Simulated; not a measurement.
All-electron atom: the nobelium ion No1.25+ in [Hg] 5f14 7s2 6p(up 2.5, down 2.25) (fractional occupations, a model configuration). Method: scalar-relativistic Kohn-Sham, LDA (Slater exchange, Perdew-Wang correlation), spin-polarised, spherical densities, finite nucleus; Fermi nuclear charge, rms radius 5.9 fm (estimated from 0.836 A^(1/3) + 0.57 fm); computed with a radial shooting solver on a logarithmic mesh with Libxc functionals.

Unscreened Slater integrals over Kohn-Sham orbitals (eV). They are taken over the spin-up orbitals.

| integral | value |
|---|---|
| F0(7s,7s) | 7.8599 |
| F0(7s,5f) | 9.9436 |
| G3(7s,5f) | 0.54593 |
| F0(7s,6p) | 9.5560 |
| G1(7s,6p) | 1.0933 |
| F0(5f,5f) | 24.129 |
| F2(5f,5f) | 11.880 |
| F4(5f,5f) | 7.7400 |
| F6(5f,5f) | 5.6795 |
| F0(5f,6p) | 18.390 |
| F2(5f,6p) | 7.8262 |
| G2(5f,6p) | 4.9019 |
| G4(5f,6p) | 3.6320 |
| F0(6p,6p) | 16.048 |
| F2(6p,6p) | 8.7562 |

Derived for the open shells (J is the average intra-shell exchange parameter used in DFT+U). 6p: J = F2/5 = 1.751 eV.

The run behind this took 0.47 s on one thread (processor not recorded).
